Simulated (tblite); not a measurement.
Species: C5H3FN2O.
Numbering: `[O:1]=[CH:2][c:3]1[cH:4][c:5]([F:6])[cH:7][n:8][n:9]1` (hydrogens: H10 on C2; H11 on C4; H12 on C7)

Computed geometry: GFN2-xTB, gas phase.

What internal coordinates does the optimisation give?

```tsv
bond	length (Å)
O1=C2	1.200
C2–C3	1.484
C3–C4	1.401
C4–C5	1.379
C5–F6	1.336
C5–C7	1.396
C7–N8	1.320
N8–N9	1.291
C3–N9	1.327
C2–H10	1.102
C4–H11	1.079
C7–H12	1.080
```

A selection of angles:
```tsv
angle	degrees
O1–C2–C3	124.1
C2–C3–C4	120.9
C2–C3–N9	116.4
C4–C3–N9	122.7
C3–C4–C5	115.5
C4–C5–F6	121.1
C4–C5–C7	118.6
F6–C5–C7	120.3
C5–C7–N8	121.5
C7–N8–N9	121.0
C3–N9–N8	120.8
```

Torsions: O1–C2–C3–C4 0° (synperiplanar).

The 4 C–C bonds span 1.379 Å (C4–C5, aromatic) to 1.484 Å (C2–C3, drawn single), a spread of 0.105 Å. The 6-membered ring C3–C4–C5–C7–N8–N9 has internal angles of 115.5° to 122.7°; it is planar, 0.00 Å rms from its mean plane, widest ring torsion 0°. The 9 heavy atoms lie in one plane (0.000 Å rms). Of the pairs four or more bonds apart, O1···H11 is among the closest relative to their van der Waals radii: 2.64 Å, 97 % of the sum of Bondi's values. N8 (pyridine-type nitrogen) is bent (angle 121.0°). N9 (pyridine-type nitrogen) is bent (angle 120.8°).

Point group: Cs (tolerance 0.08 Å). Its GFN2-xTB frequencies are all real (lowest 92 cm⁻¹). One conformer, not necessarily the lowest.

Wall-clock times with 12 atoms in the input: GFN2-xTB geometry optimisation, 0.13 s; GFN2-xTB harmonic vibrations run, 0.3 s. They ran on one thread of Arm Neoverse V1. This isn't a like-for-like benchmark. The hosts were shared, so the times are rough.
